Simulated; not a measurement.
Consider the formal exchange of groups at the Si–H bond: `[SiH3][SiH2][GeH3]` + `OC(O)(F)[SiH3]` → `[SiH3][SiH2][SiH2][GeH3]` + `OC(O)F`.

Calculated with an electronic-structure code (gas phase, PBE0-D4/def2-TZVP geometries, no zero-point term in ΔE). CCSD(T)/CBS adds triple-zeta CCSD(T) − MP2 to the extrapolated MP2 energy (def2 sets, frozen cores). Functionals use def2-TZVPP. B3LYP here is the variant with VWN-RPA as its local correlation; programs differ in this. For Ge outer-core shells are correlated without core-valence functions, which leaves a few kJ/mol of doubt a bond. Scalar relativity is left out up to krypton. One conformer a species, not always the lowest.

Question: Is it downhill or uphill in electronic energy at CCSD(T)/CBS, and by how much? (An estimate is asked.)

Answer: The calculation gave: Downhill: ΔE = -43.5 kJ/mol.

Question: What do these levels give: r2SCAN-D4, ωB97M-V, B3LYP, HF/def2-TZVPP, SCS-MP2/def2-TZVPP, MP2/CBS(def2)? (Estimate.)

Answer: the program gave: r2SCAN-D4 -45.1, ωB97M-V -36.9, B3LYP -38.1, HF/def2-TZVPP -40.8, SCS-MP2/def2-TZVPP -40.2, MP2/CBS(def2) -41.8 kJ/mol.

Largest T1 diagnostic among the species: 0.013.

The D4 term adds −3.6 kJ/mol with B3LYP and −2.5 kJ/mol with PBE0; it sums over pairs of atoms, weighted by their polarisabilities, and B3LYP, whose exchange is more repulsive, gets the larger term. From PBE to PBE0 (25 % exact exchange), in def2-TZVPP and without D4, ΔE moves by −3.6 kJ/mol.

Wall times of runs on species here (7 to 14 atoms): PBE0-D4/def2-TZVPP single point (4 runs), 2.1 to 3.5 s each; B97M-V/def2-TZVPP single point (3 runs), 7 to 9.5 s each; PBE0-D4/def2-TZVP relaxation (4 runs), 15 to 26 s each; PBE0-D4/def2-TZVP vibrational analysis (3 runs), 60 s to 2.9 min each. They ran on 2 to 8 threads of Arm Neoverse V1 or Arm Neoverse V2. The hosts were shared with other jobs. The program was a development build.
